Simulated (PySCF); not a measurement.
Molecule: SMILES Fc1cccnc1Cl, C5H3ClFN.

Numbering as in the mapped SMILES `[F:1][c:2]1[cH:3][cH:4][cH:5][n:6][c:7]1[Cl:8]`. Each H is labelled by its parent atom.

Spin–spin couplings on one PBE0-D3(BJ)/def2-SVP geometry, PySCF 2.14, gas phase, non-relativistic, equivalent pairs averaged (spin–dipole term only in couplings to heteroatoms); isotopes ¹⁹F, ¹³C, ¹H; basis pcJ-1.

Problem. How do the couplings (Hz) change with the functional? Times are CPU seconds on shared hosts with different chips, so compare them loosely.

Solution. 
```tsv
functional	functions	¹J(F1,C2)	¹J(C5,H(C5))	¹J(C4,H(C4))	¹J(C3,H(C3))	¹J(C2,C7)	¹J(C2,C3)	¹J(C3,C4)	core-s
LDA	250	-350.6	150.8	136.2	134.2	65.5	57.1	43.8	22
PBE	250	-365.2	177.3	159.4	158.1	76.1	68.1	54.3	30
KT2	250	-375.0	192.4	170.5	169.0	62.2	56.4	44.1	32
B3LYP	250	-332.6	192.6	174.1	172.1	85.2	75.9	61.3	55
PBE0	250	-329.9	183.6	165.6	163.8	83.5	74.0	59.3	40
B97-2	250	-320.4	175.9	158.2	156.5	81.2	72.2	58.3	39
BHandHLYP	250	-293.5	207.1	187.9	185.4	100.0	88.4	72.4	92
CAM-B3LYP	250	-316.7	190.4	172.4	169.9	85.6	75.5	60.5	120
``` Left out for a near triplet instability: HF/pcJ-1.

Hardware used for the timed runs behind this: one thread of Arm Neoverse V1 (where recorded). Some machines were shared with other jobs.
